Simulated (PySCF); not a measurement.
**Spin states and ions at one geometry of Bi(CN)3**

PySCF 2.14.0, RKS r2SCAN, Bi def2-SVP with ECP60, C def2-SVP, N def2-SVP; non-relativistic Hamiltonian with scalar-relativistic core potentials where named; density fitting; no spin-orbit coupling; singlets restricted, open shells unrestricted. The geometry is relaxed for charge 0, singlet, vacuum:

```xyz
7

Bi    0.0000    0.0000    0.7121
C     1.8617    0.0000   -0.5228
N     2.9006    0.0000   -1.0525
C    -0.9309    1.6123   -0.5228
N    -1.4503    2.5120   -1.0525
C    -0.9309   -1.6123   -0.5228
N    -1.4503   -2.5120   -1.0525
```

Energies count from the relaxed state; an electron taken off or put on is at rest in vacuum. Charges and spins are Mulliken's.

```json
{"state": "charge 0, singlet, vacuum", "energy (eV)": "0.00", "spin squared": "0.00", "charge on Bi1 (e)": "1.07", "spin on Bi1 (e)": "0.00", "dipole about the centre of mass (D)": "6.43"}
{"state": "charge +1, doublet, vacuum", "energy (eV)": "11.39", "spin squared": "0.76", "charge on Bi1 (e)": "1.34", "spin on Bi1 (e)": "0.15", "dipole about the centre of mass (D)": "3.56"}
{"state": "charge -1, doublet, vacuum", "energy (eV)": "-1.12", "spin squared": "0.76", "charge on Bi1 (e)": "0.42", "spin on Bi1 (e)": "0.74", "dipole about the centre of mass (D)": "7.18"}
```

Task: What does the state charge 0, triplet, vacuum give?

Result: energy (eV) 4.97, spin squared 2.01, charge on Bi1 (e) 0.79, spin on Bi1 (e) 1.00, dipole about the centre of mass (D) 5.16.

With an electron taken off (doublet) the charges change, summed by element, by Bi +0.27 e, C +0.26 e, N +0.46 e. The vertical ionisation energy is 11.39 eV, against −ε(HOMO) = 8.88 eV of the relaxed state. The level lies 2.5 eV too high, as is usual for semilocal functionals and global hybrids, which keep a self-interaction error.

With an electron put on (doublet) the charges change, summed by element, by Bi -0.64 e, C +0.03 e, N -0.39 e. The vertical electron affinity is 1.12 eV, against −ε(LUMO) = 3.42 eV of the relaxed state. The basis has no diffuse functions, which an added electron needs. The added electron's level lies above zero.

Open shells may have lower solutions than those found.

No frequency check is given that shows the relaxed geometry to be a minimum.

Timing: 5 timed runs behind this (inputs of 7 atoms) took 6.7 to 43 s of wall time each (median 13 s), on 2 threads of Arm Neoverse V2. The hosts were shared with other jobs.
